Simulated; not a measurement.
A geometry optimisation was started from the structure below. AlF(CH3)2, start shape: trigonal planar.

```xyz
10

Al     0.7359     0.0000     0.0000
F      2.5646     0.0000     0.0000
C     -0.2761     1.7528     0.0000
H     -0.4580     2.0679    -1.0275
H     -1.2286     1.6230     0.5137
H      0.3126     2.5128     0.5137
C     -0.2761    -1.7528     0.0000
H     -0.4580    -2.0679    -1.0275
H      0.3126    -2.5128     0.5137
H     -1.2286    -1.6230     0.5137
```
Charge 0, spin multiplicity 1.

Task: Does this structure survive relaxation with PBE-D3(BJ)/def2-TZVP, restricted, and what comes out?

Result: After 27 energy evaluations the energy has fallen by 7.64 kcal/mol and the intended bonds are there, in a shape that is trigonal planar. The end point (Cs): not proven a minimum (small imaginary modes left: 20i cm⁻¹).

Final distances Al1–F2 1.678 Å, Al1–C3 1.954 Å, Al1–C7 1.954 Å; angles at Al1 116, 116, 127°.

Bonds are judged by distance (1.2 times the sum of covalent radii, 1.32 for bridging hydrogen, 1.5 where pieces are held stiffly; atoms across a flat four-ring of two O, N, S or halogen bridges, and doubly bridged s-block atoms, are not joined).
